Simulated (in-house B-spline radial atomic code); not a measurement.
**PBE excitations of the bohrium ion Bh⁷⁺**

Method: PBE. Computed with an all-electron radial atomic-structure program (B-spline basis): linear response of the closed shell [Rn] 5f14 with the functional's adiabatic kernel; scalar-relativistic (spin-free one-electron X2C), finite nucleus, no spin-orbit coupling, no double excitations, S, P, D and F terms only; shells from n = 4 respond. Only terms of natural parity with L up to 3 were computed.

Spin-orbit coupling is strong here, so these LS terms don't match observed levels.

Command:
```bash
python run_td.py task.json out
```
Settings (radii: box in bohr, nucleus in fm):
```
Z                        107
electrons                100
configuration            [Rn] 5f14
hamiltonian              x2c
method                   pbe,pbe
box_radius               12.81
rms_radius               5.97332
intervals                68
```

Cost of the run: 3.3 s on 1 thread of Intel(R) Xeon(R) 6975P-C (Granite Rapids), on a shared host.

The lowest states, in the order of their Tamm-Dancoff energies; the method's threshold (minus the highest occupied level) is 122.23 eV. Labels give the largest channel, * marks a mixed state, and oscillator strengths are full-response dipole values. Semilocal kernels can invert the small singlet-triplet splittings of Rydberg terms. Energies in eV:

| state | full response | Tamm-Dancoff | oscillator strength |
| --- | --- | --- | --- |
| 5f → 6d 3P | 41.04 | 41.09 | - |
| 5f → 6d 3F | 41.56 | 41.58 | - |
| 5f → 6d 1F | 42.36 | 42.38 | - |
| 5f → 6d 1P | 43.66 | 43.81 | 0.112 |
| 6p → 6d 3P | ? | ? | - |
| 6p → 6d 3F | 46.66 | 46.70 | - |
| 5f → 7s 3F | ? | ? | - |

Task: Where does 5f → 7s 3F lie?

Result: At 48.49 eV in full response, 48.49 eV in Tamm-Dancoff.

Task: Where does 6p → 6d 3P lie?

Result: At 46.34 eV in full response, 46.39 eV in Tamm-Dancoff.

Task: How large is the singlet-triplet splitting of 5f → 6d (F terms) in Tamm-Dancoff?

Result: 0.796 eV, from the unrounded values.

Task: What polarisabilities and dispersion coefficient does the method give?

Result: Dipole 2.472 bohr³, quadrupole 2.9 bohr⁵, C6 12.8 hartree·bohr⁶ for two such species.
